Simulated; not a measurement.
Two members of one family (Same ligands, another metal), computed with an electronic-structure code in the gas phase; def2 core potentials for Au, no spin–orbit coupling. The two geometries come from different levels. Binding counts from free atoms in the multiplicity of their measured ground term, without zero-point energy. Names give formal oxidation states. The structures are stationary points that may keep the symmetry of their start.

First: Cu(CO)Cl (singlet, charge 0, r2SCAN-D4/def2-TZVP geometry).

```csv
atom,x (Å),y (Å),z (Å)
Cu1,0.579,0.157,0.260
C2,-0.990,-0.268,-0.445
O3,-1.994,-0.540,-0.897
Cl4,2.405,0.651,1.082
```

| level | HOMO (eV) | LUMO (eV) | gap (eV) | binding per atom (eV) |
| --- | --- | --- | --- | --- |
| LDA (SPW92)/def2-TZVP | -6.95 | -3.76 | 3.20 | 4.98 |
| PBE-D4/def2-SVP | -6.33 | -3.22 | 3.11 | 4.53 |
| PBE-D4/def2-TZVP | -6.74 | -3.47 | 3.27 | 4.38 |
| PBE0-D4/def2-TZVPD | -7.98 | -2.68 | 5.30 | 4.11 |
| ωB97X-V/def2-TZVP | -10.19 | -0.30 | 9.89 | 4.13 |

Metal–donor distances: 1 × C 1.77 Å, 1 × Cl 2.06 Å.

Second: Au(CO)Cl (singlet, charge 0, PBE-D4/def2-TZVP geometry).

```xyz
4

Au    0.3505    0.0594    0.5665
C    -0.6381   -0.1104   -1.0260
O    -1.2390   -0.2128   -1.9954
Cl    1.5266    0.2638    2.4549
```

What does the change do? Estimate second minus first.


```
                level  Δ HOMO (eV)  Δ LUMO (eV)  Δ gap (eV)  Δ binding per atom (eV)
LDA (SPW92)/def2-TZVP        -0.37         0.18        0.55                    -0.03
      PBE-D4/def2-SVP        -0.58         0.01        0.59                    -0.21
     PBE-D4/def2-TZVP        -0.36         0.16        0.53                    -0.07
   PBE0-D4/def2-TZVPD        -0.35         0.19        0.54                    -0.05
    ωB97X-V/def2-TZVP        -0.33        -0.01        0.32                    -0.09
```

Metal–donor distances: 1 × C 1.88 Å, 1 × Cl 2.23 Å.

Timing: 20 timed runs behind this (inputs of 4 atoms) took 0.4 to 21 s of wall time each (median 2.1 s), on 4 threads of Arm Neoverse V2 or Intel Xeon Platinum 8581C. For example: PBE-D4/def2-SVP single point (2 runs), 0.4 to 0.55 s each; wB97X-V/def2-TZVP single point (2 runs), 2.2 to 3.4 s each; PBE0-D4/def2-TZVPD single point (4 runs), 1.3 to 17 s each; r2SCAN-D4/def2-TZVP relaxation, 8 s. The times give a sense of scale, and aren't a controlled comparison. The hosts were shared with other jobs. The program was a development build.
